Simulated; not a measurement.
All-electron atom: Ra53+ in [Ar] 3d10 4s2 4p5.

Calculated with a radial shooting solver on a logarithmic mesh with Libxc functionals: Dirac Kohn-Sham, relativistic LDA (MacDonald-Vosko exchange, VWN5 correlation), spin-unpolarised, spherical densities, finite nucleus; open shells fill j = l - 1/2 first; Fermi nuclear charge, rms radius 5.7211 fm.

Energy parts (Ry):
| part | energy |
|---|---|
| total | -45676.0856 |
| kinetic | 55196.8475 |
| electron-nucleus | -108825.0344 |
| Hartree | 8463.1069 |
| exchange-correlation | -511.0055 |

Orbitals (lengths in bohr, moments of r in powers of bohr; r(max) is where P^2 peaks; r(90%) holds 90 % of the orbital's charge):
| orbital | occ. | eigenvalue (Ry) | r(90%) | r(max) | <r^2> | <r> |
|---|---|---|---|---|---|---|
| 1s1/2 | 2 | -7791.388 | 0.0270 | 0.008837 | 0.0002994 | 0.01464 |
| 2s1/2 | 2 | -1604.921 | 0.0956 | 0.05213 | 0.004427 | 0.06067 |
| 2p1/2 | 2 | -1555.438 | 0.0831 | 0.03760 | 0.003075 | 0.04938 |
| 2p3/2 | 4 | -1332.386 | 0.0958 | 0.04597 | 0.004235 | 0.05897 |
| 3s1/2 | 2 | -548.5541 | 0.229 | 0.1457 | 0.02781 | 0.1556 |
| 3p1/2 | 2 | -526.4980 | 0.220 | 0.1350 | 0.02498 | 0.1462 |
| 3p3/2 | 4 | -473.8066 | 0.243 | 0.1513 | 0.03064 | 0.1625 |
| 3d3/2 | 4 | -438.9626 | 0.217 | 0.1163 | 0.02290 | 0.1401 |
| 3d5/2 | 6 | -427.8161 | 0.223 | 0.1206 | 0.02440 | 0.1449 |
| 4s1/2 | 2 | -262.0916 | 0.440 | 0.3080 | 0.1089 | 0.3108 |
| 4p1/2 | 2 | -252.3403 | 0.438 | 0.3019 | 0.1061 | 0.3056 |
| 4p3/2 | 3 | -234.5799 | 0.470 | 0.3274 | 0.1228 | 0.3291 |
| 4d3/2 | 0 | -219.5804 | 0.458 | 0.3088 | 0.1135 | 0.3147 |
| 4d5/2 | 0 | -215.8117 | 0.467 | 0.3156 | 0.1181 | 0.3212 |
| 5s1/2 | 0 | -152.9512 | 0.728 | 0.5438 | 0.3079 | 0.5242 |

The highest occupied level is 4p3/2 at -3191.6 eV. The density falls to 0.001 e/bohr^3 at r = 0.83 bohr.

Run time: the calculation behind this took 0.1 s (wall time) on one thread (processor not recorded).
